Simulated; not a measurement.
Program: an electronic-structure code. Geometries: PBE0-D4/def2-TZVP. ΔE: electronic, gas phase. CCSD(T)/CBS adds triple-zeta CCSD(T) − MP2 to the extrapolated MP2 energy (def2 sets, frozen cores). Functionals use def2-TZVPP. def2 core potentials past Kr. For Br, Cd outer-core shells are correlated without core-valence functions, which leaves a few kJ/mol of doubt a bond. Scalar relativity is left out up to krypton. Each species was taken in one conformer, which may not be the lowest.

Reaction (substitution at a C–S bond): `C[S][Cd][NH2]` + `C[Si](N)(O)Br` → `CO[Si](C)(N)Br` + `[NH2][Cd][SH]`

| level | ΔE (kcal/mol) | difference from CCSD(T)/CBS |
| --- | --- | --- |
| r2SCAN-D4 | 6.9 | 0.3 |
| PBE0-D4 | 6.8 | 0.2 |
| ωB97X-V | 5.2 | -1.4 |
| PBE | 7.7 | 1.1 |
| r2SCAN | 7.1 | 0.5 |
| HF/def2-TZVPP | 3.7 | -2.9 |
| MP2/def2-TZVPP | 7.1 | 0.5 |
| SCS-MP2/def2-TZVPP | 6.1 | -0.5 |
| CCSD/def2-TZVPP | 5.2 | -1.4 |
| CCSD(T)/def2-TZVPP | 5.7 | -0.9 |
| HF/def2-QZVPP | 3.7 | -2.9 |
| MP2/def2-QZVPP | 7.6 | 1.0 |
| SCS-MP2/def2-QZVPP | 6.7 | 0.1 |
| HF/CBS(def2) | 3.7 | -2.9 |
| MP2/CBS(def2) | 8.0 | 1.4 |
| CCSD/CBS(def2) | 6.2 | -0.4 |
| CCSD(T)/CBS | 6.6 | 0 |

Largest T1 diagnostic among the species: 0.014.

In def2-TZVPP, CCSD(T) changes the Hartree–Fock value by +1.9 kcal/mol (the triples alone add +0.4 kcal/mol) and MP2 changes it by +3.4 kcal/mol.

CCSD(T)/CBS has its own doubt, a few kJ/mol and more with outer-core shells, so smaller differences from it don't rank the levels.

Wall-clock times of runs on species here (6 to 14 atoms): PBE0-D4/def2-TZVPP single point (4 runs), 1.2 to 14 s each on 2 to 4 threads, plus one NVIDIA H100 GPU for one of the runs; PBE0-D4/def2-TZVP vibrational analysis (2 runs), 31 to 95 s each on 4 threads. They ran on various AMD EPYC and Arm Neoverse processors. The hosts and some GPUs were shared, so the times are rough. The program was a development build.
